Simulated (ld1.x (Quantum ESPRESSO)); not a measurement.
Which setting gave this result? (californium, TM)

Base potential:

ld1.x (Quantum ESPRESSO) 7.5 input, shortened:

```
&input
   title='Cf', zed=98., rel=1, dft='PBE', iswitch=3,
   config='[Rn] 5f9 6d0 7s0 7p0'
 /
 &inputp
   pseudotype=2, tm=.true., lloc=0,
   nlcc=.true.
 /
4
6P  2  1   6.00   0.00  1.75  1.75  0.0
6D  3  2   0.00   0.00  3.25  3.25  0.0
5F  4  3   9.00   0.00  1.10  1.10  0.0
6S  1  0   2.00   0.00  1.50  1.50  0.0
 &test
   configts(1)='5f9 6s2 6p6 6d0 7s0 7p0'
 /
```

Cutoffs, loose and tight: the cutoffs (Ry, on a coarse ladder) from which the occupation-weighted sum of valence levels, in a spherical-Bessel basis at the reference potential, stays within 10 and 1 mRy of its value at 400 Ry. They do not see the model core or the augmentation charge, which bear on the density cutoff. Test errors are all-electron minus pseudo excitation energies from the reference, over the configurations 5f10 6s2 6p6 6d0 7s2 7p0; 5f10 6s2 6p6 6d0 7s1 7p0; 5f10 6s2 6p6 6d0 7s0 7p0; 5f10 6s2 6p6 6d0 7s0 7p2; 5f10 6s2 6p6 6d0 7s0 7p1; 5f9 6s2 6p6 6d0 7s2 7p0; 5f10 6s2 6p6 6d0.5 7s1.5 7p0; variants that change the core or the reference have their own tests. The largest error is taken over the tests solved by every variant that gives reliable tests at all, those not shown here included: 5f10 6s2 6p6 6d0 7s0 7p0; 5f10 6s2 6p6 6d0 7s0 7p1; 5f10 6s2 6p6 6d0 7s0 7p2; 5f10 6s2 6p6 6d0 7s1 7p0; 5f10 6s2 6p6 6d0 7s2 7p0.

Only the f radius is moved (2 further runs of the sweep failed or gave no value and are left out):

```
f radius (bohr)  cutoff, loose  cutoff, tight  bound ghosts  largest test error (meV)
           0.88         260 Ry         300 Ry          none                      +114
           1.02         200 Ry         230 Ry          none                      +119
           1.48         140 Ry         200 Ry          none                      +127
           1.64         120 Ry         200 Ry          none                      +132
```

Problem. One more run gave cutoff, loose: 180 Ry; cutoff, tight: 200 Ry; bound ghosts: none; largest test error (meV): +122. Which value of the f radius was used?

Solution. 1.16 bohr. The loose cutoff moves one way along this sweep, from 260 Ry at 0.88 to 120 Ry at 1.64 bohr, which places the run between 1.02 and 1.48 bohr.

Run times: 6 timed runs behind this took 3.1 to 3.2 s of wall time each (median 3.2 s), on one thread (processor not recorded).
